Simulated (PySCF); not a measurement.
## BeAt and its ions

PBE; basis Be def2-SVPD, At def2-SVPD with ECP60; scalar-relativistic core potentials; PySCF 2.14. Neutral (UKS): doublet (σ ↑), Re = 2.312 Å, ωe = 539 cm⁻¹, De = 2.61 eV, HOMO -5.16 eV, LUMO -3.16 eV.

BeAt⁺ (UKS): singlet (closed shell), Re = 2.194 Å, ωe = 660 cm⁻¹. The energies at the minima are -277.18958 hartree for BeAt and -276.89009 for BeAt⁺.

Task: Work out the adiabatic ionisation energy, without and with harmonic zero-point energies (1 hartree = 27.2114 eV, 1 eV = 8065.5 cm⁻¹), and the change of the bond length.

Result: At PBE: 0.29949 hartree = 8.150 eV between the minima; the zero-point term (660.0 − 539.0)/2 cm⁻¹ = +0.008 eV makes it 8.157 eV. Re changes by -11.8 pm against the neutral. The electron leaves a σ orbital, and the shorter bond of the ion fits an antibonding orbital, or a change in how ionic the bond is.

BeAt⁻ (UKS): singlet (closed shell), Re = 2.671 Å, ωe = 267 cm⁻¹. The energies at the minima are -277.18958 hartree for BeAt and -277.24050 for BeAt⁻.

Task: Work out the adiabatic electron affinity, without and with harmonic zero-point energies (1 hartree = 27.2114 eV, 1 eV = 8065.5 cm⁻¹), and the change of the bond length.

Result: At PBE: 0.05092 hartree = 1.386 eV between the minima; the zero-point term (539.0 − 267.0)/2 cm⁻¹ = +0.017 eV makes it 1.402 eV. Re changes by +35.9 pm against the neutral. The electron enters a σ orbital, and the ion is left as a loose complex of an ion and an atom.

These are scalar-relativistic numbers at best; spin–orbit coupling would shift them, the dissociation energy most. The highest Kohn–Sham level is positive in this anion. Much of that is self-interaction error, but it also means that the finite basis helps to hold the extra electron. States were picked by a PBE0 search and need not be the measured ground states.
